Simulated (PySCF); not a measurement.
C2H6Al2Cl4O2, neutral, multiplicity 1. Atoms are numbered in the order given.

```xyz
16

Al     0.0000     0.0000     1.4019
Al     0.0000     0.0000    -1.4019
O     -1.0879    -0.5340     0.0000
C     -2.1042    -1.5517     0.0000
H     -1.9856    -2.1861     0.9004
H     -3.1056    -1.0780     0.0000
H     -1.9856    -2.1861    -0.9004
Cl     0.6267    -1.7022     2.4864
Cl    -0.6267     1.7022     2.4864
O      1.0879     0.5340     0.0000
C      2.1042     1.5517     0.0000
H      1.9856     2.1861    -0.9004
H      1.9856     2.1861     0.9004
H      3.1056     1.0780     0.0000
Cl     0.6267    -1.7022    -2.4864
Cl    -0.6267     1.7022    -2.4864
```
Charge 0, spin multiplicity 1.

The structure is a stationary point at PBE-D3(BJ)/def2-SVP. The isomer is the one that the SMILES or the coordinates give; other isomers of the formula were not compared. One conformer was computed; it need not be the lowest.

Calculation: PBE-D3(BJ)/def2-SVP (PySCF 2.14.0).

Frequencies are harmonic and unscaled.

**Question.** Estimate the vibrational spectrum. (The exact figures need the calculation; the answer reports its results.)

**Answer.** 
```tsv
mode	ν (cm⁻¹)	IR (km/mol)	moving atoms (share of kinetic energy)
1	37	2.1	Cl 80 %, C 9 %, O 8 %
2	56	0.0	Cl 99 %
3	68	0.0	C 46 %, Cl 33 %, H 20 %
4	78	4.9	C 51 %, H 27 %, Cl 14 %
5	96	0.0	H 88 %
6	99	1.1	H 95 %
7	103	0.0	Cl 98 %
8	119	0.0	Cl 35 %, C 30 %, H 27 %
9	130	21.3	Cl 44 %, Al 20 %, O 19 %, C 13 %
10	134	0.0	Cl 60 %, Al 22 %, C 12 %
11	138	16.8	Cl 60 %, C 17 %, H 10 %
12	179	0.1	C 40 %, H 24 %, Cl 18 %, Al 14 %
13	238	0.0	O 81 %
14	280	0.0	Cl 68 %, Al 19 %
15	291	0.0	Al 68 %, O 10 %, C 9 %, H 8 %
16	294	20.6	O 67 %, Cl 25 %
17	416	0.0	C 37 %, O 33 %, Cl 18 %, H 8 %
18	422	15.4	Cl 63 %, O 21 %, Al 14 %
19	534	111.2	Al 58 %, C 18 %, O 17 %
20	535	0.0	O 76 %, Al 17 %
21	589	0.0	Al 68 %, Cl 32 %
22	612	0.0	Al 75 %, Cl 12 %
23	615	299.0	Al 71 %, Cl 25 %
24	658	478.9	O 49 %, Al 43 %
25	1059	485.5	O 53 %, C 44 %
26	1109	0.0	O 57 %, C 37 %
27	1138	2.6	H 77 %, C 18 %
28	1138	0.0	H 73 %, C 19 %, O 8 %
29	1167	0.0	H 74 %, C 19 %
30	1167	5.1	H 73 %, C 19 %
31	1413	1.6	H 89 %, C 8 %
32	1415	0.0	H 90 %, C 8 %
33	1421	0.0	H 97 %
34	1421	11.4	H 97 %
35	1428	9.3	H 96 %
36	1429	0.0	H 96 %
37	2974	73.1	H 98 %
38	2975	0.0	H 98 %
39	3081	0.0	H 90 %, C 10 %
40	3081	6.0	H 90 %, C 10 %
41	3083	0.0	H 90 %, C 10 %
42	3083	12.6	H 90 %, C 10 %
```
